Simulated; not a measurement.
`COC(=O)c1ccco1` + H₂ → `O=Cc1ccco1` + CH₃OH at 700 K and 1 bar (hydrogenolysis of a C–O bond).

Isolated molecules relaxed with PBE0-D4/def2-TZVP; ΔE leaves out vibrations. CCSD(T)/CBS adds triple-zeta CCSD(T) − MP2 to the extrapolated MP2 energy (def2 sets, frozen cores). This one scheme is used for every species. One conformer a species, not always the lowest.

```
         species  CCSD(T)/CBS energy (Eh)  H − E (kJ/mol)  S (J/(mol·K))
`COC(=O)c1ccco1`               -457.41733           397.2          525.0
              H₂                 -1.17544            46.8          155.3
    `O=Cc1ccco1`               -342.97029           281.8          427.8
           CH₃OH               -115.61712           170.8          288.5
```

H − E and S are ideal-gas, rigid-rotor, harmonic terms from PBE0-D4/def2-TZVP, for one conformer and one mirror image of each species. For small species the MP2-based limit differs from directly extrapolated CCSD(T) by up to some mEh (0.8 for H₂); such offsets cancel only in part. 1 Eh = 2625.50 kJ/mol, R = 8.31446 J/(mol·K).

Task: By hand: ΔE, ΔH, ΔS and ΔG.

Result: ΔE = (-342.97029) + (-115.61712) − (-457.41733) − (-1.17544) = 0.00536 Eh = 14.1 kJ/mol. Δ(H − E) = 281.8 + 170.8 − 397.2 − 46.8 = 8.6, so ΔH = 22.7 kJ/mol. ΔS = 427.8 + 288.5 − 525.0 − 155.3 = 36.0 J/(mol·K). ΔG = 22.7 − 700 × (36.0)/1000 = -2.5 kJ/mol.

Task: By hand: the equilibrium constant, and the temperature at which ΔG would vanish if ΔH and ΔS stayed fixed.

Result: log₁₀ K = −ΔG/(RT ln 10) = 0.2. ΔG = 0 at ΔH/ΔS = 631 K.

TΔS isn't small against ΔH here. The sign of ΔG lies within the doubt. A doubt of 5 kJ/mol in ΔE shifts log₁₀ K by 0.4 here. Other conformers and mirror images would add mixing entropy, several J/(mol·K) or more a flexible species. These are equilibria of isolated gas molecules and say nothing of rates. Largest T1 diagnostic: 0.015 (customary marks: 0.02 for closed shells, 0.045 for open ones).

Wall times of runs on species here (2 to 15 atoms): PBE0-D4/def2-TZVP relaxation (4 runs), 0.15 to 40 s each on 2 to 4 threads, plus one NVIDIA H100 GPU for one of the runs; PBE0-D4/def2-TZVP vibrational analysis (4 runs), 0.15 s to 4.2 min each on 2 to 4 threads, plus one NVIDIA H100 GPU for one of the runs. They ran on AMD EPYC 7R13 or Arm Neoverse V1 (where recorded). Some hosts and some GPUs were shared with other jobs. The program was a development build.
